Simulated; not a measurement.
Reactions of `[CH3][AlH][CH2][GeH3]`.

Computed with an electronic-structure code on PBE0-D4/def2-TZVP structures; ΔE is electronic, products minus reactants. CBS: MP2 limit from def2 TZ/QZ plus the TZ coupled-cluster correction, frozen cores. This one scheme is used for every species. DFT in def2-TZVPP. Elements past krypton have def2 core potentials. For Ge, Sn, Te outer-core shells are correlated without core-valence functions, which leaves a few kJ/mol of doubt a bond. Scalar relativity is left out up to krypton. One conformer a species, not always the lowest.

```tsv
reaction	HF/CBS(def2) (kJ/mol)	ωB97X-V (kJ/mol)	PBE0-D4 (kJ/mol)	CCSD(T)/CBS(def2) (kJ/mol)
`[CH3][AlH][CH2][GeH3]` + `O[SiH2]F` → `F[SiH2][O][GeH3]` + `[CH3][AlH][CH3]`	-64	-44	-35	-37
`[CH3][AlH][CH2][GeH3]` + `N=C1O[SiH2]1` → `[GeH3]/[N]=C1\O[SiH2]1` + `[CH3][AlH][CH3]`	-22	-16	-11	-13
`[CH3][AlH][CH2][GeH3]` + `[SiH3]N[SiH3]` → `[CH3][AlH][N]([SiH3])[SiH3]` + `[CH3][GeH3]`	-100	-101	-99	-102
`[CH3][AlH][CH2][GeH3]` + `[SiH3][TeH]` → `[CH3][AlH][Te][SiH3]` + `[CH3][GeH3]`	-126	-121	-128	-125
`[CH3][AlH][CH2][GeH3]` + H₂S → `[CH3][AlH][SH]` + `[CH3][GeH3]`	-124	-116	-117	-114
`[CH3][AlH][CH2][GeH3]` + `OC(F)O[SiH2]F` → `OC(F)[O][GeH3]` + `[CH3][AlH][CH2][SiH2]F`	54	46	47	53
`[CH3][AlH][CH2][GeH3]` + `[OH][SnH2][Cl]` → `[CH3][AlH][SnH2][OH]` + `Cl[CH2][GeH3]`	151	139	133	140
`[CH3][AlH][CH2][GeH3]` + CH₄ → `[CH3][GeH3]` + `[CH3][AlH][CH3]`	11	14	16	18
`[CH3][AlH][CH2][GeH3]` + `[NH2][AlH][NH2]` → `C[NH][AlH][NH2]` + `[AlH2][CH2][GeH3]`	78	84	87	91
`[CH3][AlH][CH2][GeH3]` + `O[SiH3]` → `[CH3][AlH][O][SiH3]` + `[CH3][GeH3]`	-182	-160	-152	-158
```

Largest T1 diagnostic: 0.017, for `N=C1O[SiH2]1`.

Wall-clock times of runs on species here (3 to 15 atoms): PBE0-D4/def2-TZVPP single point (25 runs), 0.25 to 6 s each on 2 to 4 threads, plus one NVIDIA H100 GPU for one of the runs; PBE0-D4/def2-TZVP vibrational analysis (18 runs), 1.7 s to 3.6 min each on 2 to 4 threads. They ran on various AMD EPYC, Arm Neoverse and Intel Xeon processors (where recorded). Some hosts and some GPUs were shared, and the program was a development build.
